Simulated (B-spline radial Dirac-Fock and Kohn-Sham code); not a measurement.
## Binding energies of Ac⁶⁷⁺

System: the Ac⁶⁷⁺ ion, [Ar] 3d4; nuclear rms radius 5.6697 fm (A = 227).

The run's input, task.json:

```json
{"items": [{
  "Z": 89,
  "q": 67,
  "cfg": [[1, 0, 2], [2, 0, 2], [2, 1, 6], [3, 0, 2], [3, 1, 6], [3, 2, 4]],
  "A": 227,
  "rrms": 5.6697,
  "do": ["binding"]
}]}
```

Launch: `python xray_run.py task.json out`

These are calculated numbers from a radial atomic solver; the model is Dirac-Fock ΔSCF + Breit + QED. Correlation energy is missing from these numbers. Energies are counted from the vacuum level.

All terms are in eV, carry their sign (relaxation lowers the binding energy) and add up to the binding energy; ⟨r⟩ is the mean radius of the orbital in the initial state.

```
subshell  −ε (Koopmans)  relaxation    Gaunt  retardation      QED  binding energy  ⟨r⟩ (bohr)
       K       112621.7      -46.54  -473.75        45.36  -227.99        111918.8       0.014
      L1        24964.6      -13.32   -57.32         4.28   -37.53         24860.7       0.059
      L2        24237.9      -17.19   -93.93         8.37    -2.61         24132.6       0.048
      L3        20944.6      -13.47   -59.94        13.57    -4.95         20879.8       0.058
      M1         9498.4       -1.88   -13.72         1.28    -9.77          9474.3       0.148
      M2         9192.2       -2.39   -22.23         2.08    -1.10          9168.6       0.139
      M3         8352.2       -1.78   -14.40         3.63    -1.60          8338.0       0.154
    M4,5         7855.8       -2.46    -8.25         1.45     0.20          7846.7       0.136
```

For the deepest level, K (1s), the Breit terms make up -0.383 % of the binding energy, QED -0.204 % and orbital relaxation -0.042 %.

Spin-orbit splittings: 2p 3252.8 eV, 3p 830.6 eV.

Going to the tabulated ground configuration of the next ion removes an electron from M4,5 (3d), computed at 7846.7 eV. NIST lists 7950 ± 40 eV as the ionisation energy of this species (theoretical), +103.27 eV from the computed value. Where a p, d or f shell is open in either ion the computed value averages over both j values and all terms, while the table refers to the lowest levels; that difference holds spin-orbit splitting (largest in heavy or highly charged ions), term energies where several electrons share open shells, and correlation, and it can reach 10 % or more.
